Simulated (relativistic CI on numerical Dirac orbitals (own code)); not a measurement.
# Fm⁷⁷⁺: computed level list

Calculated at this level of theory: Dirac-Coulomb-Breit CI, separate exchange-only KLI orbitals for each configuration, model QED (radiative potential, 1s self-energy scaled to tabulated hydrogen-like ionisation energies), unscaled Slater integrals (own radial code, finite nucleus).

Configuration list (outside the closed core [Ne]): 3s2 3p6 3d5, 3s2 3p5 3d6, 3s2 3p4 3d7, 3s 3p6 3d6, 3p6 3d7, 3s 3p5 3d7, 3s2 3p6 3d4 4s, 3s2 3p6 3d4 4p, 3s2 3p4 3d6 4s, 3s2 3p5 3d5 4s, 3s2 3p6 3d4 4f, 3s2 3p6 3d3 4s2, 3s 3p6 3d5 4s. Levels of other configurations are missing.

The lowest level is 3s2 3p6 3d5 2D_5/2, with 29 % of that term; Hund's rules for 3s2 3p6 3d5 give 6S with J = 5/2, of which the calculation keeps J, while another term leads.

```csv
No.,Configuration,Term,J,E (Ry),%,Next component (%),Landé g,jj configuration (%)
1,3s2 3p6 3d5,2D,5/2,0.0000,29,21 4P,1.203,3d5/2 (99)
2,3s2 3p6 3d5,6S,5/2,20.2504,27,26 4P,1.294,3d3/2^3 3d5/2^2 (99)
3,3s2 3p6 3d5,2H,11/2,21.3415,48,27 4G,1.073,3d3/2^3 3d5/2^2 (100)
4,3s2 3p6 3d5,4G,7/2,21.3595,29,27 2F,1.150,3d3/2^3 3d5/2^2 (100)
5,3s2 3p6 3d5,4D,3/2,21.6874,36,25 4P,1.085,3d3/2^3 3d5/2^2 (100)
6,3s2 3p6 3d5,2G,9/2,22.1193,38,23 4F,1.112,3d3/2^3 3d5/2^2 (100)
7,3s2 3p6 3d5,2D,5/2,22.6458,43,22 2F,1.107,3d3/2^3 3d5/2^2 (99)
8,3s2 3p6 3d5,2F,7/2,23.0775,39,38 2G,1.045,3d3/2^3 3d5/2^2 (100)
9,3s2 3p6 3d5,2S,1/2,23.3547,38,30 4P,1.669,3d3/2^3 3d5/2^2 (99)
10,3s2 3p6 3d5,2D,3/2,25.3482,68,14 4F,0.804,3d3/2^3 3d5/2^2 (99)
11,3s2 3p6 3d5,6S,5/2,41.5031,40,26 4G,1.328,3d3/2^2 3d5/2^3 (99)
12,3s2 3p6 3d5,4G,11/2,42.3330,52,48 2I,1.080,3d3/2^2 3d5/2^3 (100)
13,3s2 3p6 3d5,4D,7/2,42.4568,52,43 4G,1.196,3d3/2^2 3d5/2^3 (100)
14,3s2 3p6 3d5,4G,9/2,42.6079,66,34 2G,1.128,3d3/2^2 3d5/2^3 (100)
15,3s2 3p6 3d5,2I,13/2,42.7448,100,,1.053,3d3/2^2 3d5/2^3 (100)
16,3s2 3p6 3d5,4D,1/2,43.4088,80,19 2S,0.382,3d3/2^2 3d5/2^3 (100)
17,3s2 3p6 3d5,4P,3/2,43.4719,54,36 4F,1.140,3d3/2^2 3d5/2^3 (100)
18,3s2 3p6 3d5,2F,5/2,43.5105,43,34 4D,1.012,3d3/2^2 3d5/2^3 (100)
19,3s2 3p6 3d5,2H,9/2,44.0021,54,46 4F,1.081,3d3/2^2 3d5/2^3 (100)
20,3s2 3p6 3d5,2G,7/2,44.2626,61,36 2F,0.966,3d3/2^2 3d5/2^3 (100)
21,3s2 3p6 3d5,2D,3/2,44.5440,81,19 4D,0.853,3d3/2^2 3d5/2^3 (99)
22,3s2 3p6 3d5,4F,5/2,44.6576,66,27 2D,1.038,3d3/2^2 3d5/2^3 (100)
23,3s2 3p6 3d5,2G,7/2,45.2736,50,30 2F,1.012,3d3/2^2 3d5/2^3 (99)
24,3s2 3p6 3d5,4P,1/2,45.3684,52,46 2P,1.718,3d3/2^2 3d5/2^3 (98)
25,3s2 3p6 3d5,2G,9/2,46.2693,82,10 4F,1.094,3d3/2^2 3d5/2^3 (100)
26,3s2 3p6 3d5,2P,3/2,48.0644,74,23 2D,1.162,3d3/2^2 3d5/2^3 (100)
27,3s2 3p6 3d5,2D,5/2,48.5940,83,9 2F,1.161,3d3/2^2 3d5/2^3 (99)
28,3s2 3p5 3d6,4G°,11/2,55.2432,44,25 6F°,1.234,3p3/2^3 3d5/2^2 (99)
29,3s2 3p5 3d6,2D°,5/2,56.1994,32,22 4P°,1.217,3p3/2^3 3d5/2^2 (99)
30,3s2 3p5 3d6,4F°,9/2,56.3597,39,26 2G°,1.218,3p3/2^3 3d5/2^2 (99)
31,3s2 3p5 3d6,4D°,7/2,56.8253,37,26 2F°,1.250,3p3/2^3 3d5/2^2 (99)
32,3s2 3p5 3d6,2P°,1/2,57.5584,43,21 4D°,1.085,3p3/2^3 3d5/2^2 (99)
33,3s2 3p5 3d6,4D°,7/2,59.0929,30,30 2F°,1.186,3p3/2^3 3d5/2^2 (99)
34,3s2 3p5 3d6,2P°,3/2,59.9683,37,18 4D°,1.295,3p3/2^3 3d5/2^2 (99)
35,3s2 3p5 3d6,2D°,5/2,61.3287,29,22 2F°,1.174,3p3/2^3 3d5/2^2 (99)
36,3s2 3p5 3d6,2P°,3/2,61.4394,27,24 2D°,1.302,3p3/2^3 3d5/2^2 (99)
37,3s2 3p6 3d5,4P,5/2,63.9624,32,24 2F,1.256,3d3/2 3d5/2^4 (99)
38,3s2 3p6 3d5,2H,11/2,64.9566,52,27 2I,1.062,3d3/2 3d5/2^4 (100)
39,3s2 3p6 3d5,2F,7/2,64.9647,28,25 4G,1.158,3d3/2 3d5/2^4 (100)
40,3s2 3p6 3d5,4D,3/2,65.3480,33,25 2D,1.023,3d3/2 3d5/2^4 (100)
41,3s2 3p6 3d5,2G,9/2,65.8003,46,21 4F,1.104,3d3/2 3d5/2^4 (100)
42,3s2 3p6 3d5,2D,5/2,66.3568,52,23 2F,1.098,3d3/2 3d5/2^4 (99)
43,3s2 3p6 3d5,2G,7/2,66.7603,45,37 2F,1.022,3d3/2 3d5/2^4 (100)
44,3s2 3p6 3d5,2S,1/2,67.3919,40,34 2P,1.477,3d3/2 3d5/2^4 (99)
45,3s2 3p6 3d5,2D,3/2,69.2892,72,14 2P,0.829,3d3/2 3d5/2^4 (99)
```

Energies count from the lowest computed level; ° marks odd parity. Filled j subshells are mostly left out of the jj labels.

The mean weight of the leading LS term, summed over parents, in these 45 levels is 49 %, and that of the leading jj configuration (from the same eigenvectors) 99 %, so jj coupling describes them better and the LS labels are nominal.

At this charge energies of transitions that change n are usually good to better than 1 %, and those within a shell (Δn = 0) to a few per cent.

LS names give the leading component of a level, which can be under half, so a name can repeat, a term be missing and a line seem to break the LS rules.

Time and hardware: the calculation behind this needed 0.97 s of wall time on one thread (processor not recorded).
